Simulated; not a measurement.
The structure below was handed to an optimiser as a first guess. C3H6Ge2, drawn as C=[C]1[GeH]=[Ge@SP2]1[CH3].

```xyz
11

C      1.1885    -0.2708    -0.8127
Ge     0.6729     1.5305    -1.3501
Ge    -0.6010     0.3361     0.1093
C     -2.0803     0.1087     1.2312
C      1.9884    -1.3235    -0.8391
H      1.3306     3.0274    -1.1396
H     -2.2549     0.9842     1.9036
H     -3.0787    -0.1534     0.7608
H     -1.8478    -0.7765     1.8938
H      2.8578    -1.2391    -1.4744
H      1.8246    -2.2236    -0.2828
```
Charge 0, spin multiplicity 1.

Calculation: PBE0/def2-TZVP, restricted as run.

After 56 energy evaluations the energy has fallen by 37.0 kcal/mol and it rearranges. Against the intended bonding: Newly counted as bonds: Ge3–H6 (3.54 → 1.81 Å). The end point (C1): minimum.

Final geometry:
Bond lengths (Å): C1–Ge2 1.916, C1–Ge3 1.993, C1–C5 1.335, Ge2–Ge3 2.759, Ge2–H6 1.746, Ge3–C4 2.030, Ge3–H6 1.813, C4–H7 1.091, C4–H8 1.094, C4–H9 1.091, C5–H10 1.089, C5–H11 1.090; angles (°): Ge2–C1–Ge3 89.8, Ge2–C1–C5 132.0, Ge3–C1–C5 138.2, C1–Ge2–Ge3 46.3, C1–Ge2–H6 85.0, Ge3–Ge2–H6 40.1, C1–Ge3–Ge2 44.0, C1–Ge3–C4 101.9, C1–Ge3–H6 81.0, Ge2–Ge3–C4 90.4, Ge2–Ge3–H6 38.3, C4–Ge3–H6 91.2, Ge3–C4–H7 109.1, Ge3–C4–H8 105.4, Ge3–C4–H9 116.9, H7–C4–H8 108.5, H7–C4–H9 109.1, H8–C4–H9 107.5, C1–C5–H10 122.6, C1–C5–H11 122.4, H10–C5–H11 115.0, Ge2–H6–Ge3 101.6.

Another start of this set ends 20.0 kcal/mol lower at this level (C1=[CH][GeH2][Ge][CH2]1; Cs). Bonds are judged by distance (1.2 times the sum of covalent radii, 1.32 for bridging hydrogen, 1.5 where pieces are held stiffly; atoms across a flat four-ring of two O, N, S or halogen bridges, and doubly bridged s-block atoms, are not joined).
